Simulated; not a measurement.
The structure below was handed to an optimiser as a first guess. [trisilane]+ (intended: bonds 8 H–Si, 2 Si–Si), torsions set: Si1-Si2-Si3-H9 = 0 deg, H4-Si1-Si2-Si3 = 60 deg.

```xyz
11

Si     0.9909     1.6068    -0.5665
Si    -0.6649    -0.0118    -0.6275
Si    -0.4943    -1.6070     1.0435
H      2.3587     1.1035    -0.7023
H      0.8071     2.5904    -1.6368
H      0.9517     2.3547     0.6929
H     -0.6711    -0.6693    -1.9457
H     -1.9902     0.6285    -0.5720
H      0.6608    -1.3460     1.9063
H     -0.2939    -2.9438     0.4782
H     -1.6547    -1.7061     1.9301
```
Charge +1, spin multiplicity 2.

Method: PBE0/def2-TZVP, unrestricted.

After 11 energy evaluations the energy has fallen by 108.4 kJ/mol and the intended bonds are there. The end point (Cs): first-order saddle, 78i cm⁻¹. The set torsions now read 1, 62°. The lowest imaginary mode moves mainly H11, H10, H9.
Pushed off the saddle, the structure relaxes by a further 1.81 kJ/mol and now the bonds are those of the previous point (now against before: another conformation, H–Si–Si–Si torsions 43/81/161° against 1/62/63/120/121/180°). The end point (C2): minimum. The set torsions now read 43, 43°.

Final geometry:
```xyz
11

Si     1.0576     1.2954    -0.3931
Si    -1.0490     0.0962    -0.7618
Si    -0.2064    -1.3754     1.0085
H      2.1475     0.3109    -0.2427
H      1.0504     2.0096    -1.6978
H      0.7946     2.1318     0.7941
H     -1.1538    -0.5964    -2.0632
H     -2.2269     0.9088    -0.3919
H      0.3861    -0.5464     2.0769
H      0.7344    -2.2756     0.3138
H     -1.5280    -1.9659     1.3509
```

At the end point <S²> = 0.76. Bonds are judged by distance (1.2 times the sum of covalent radii, 1.32 for bridging hydrogen, 1.5 where pieces are held stiffly; atoms across a flat four-ring of two O, N, S or halogen bridges, and doubly bridged s-block atoms, are not joined).
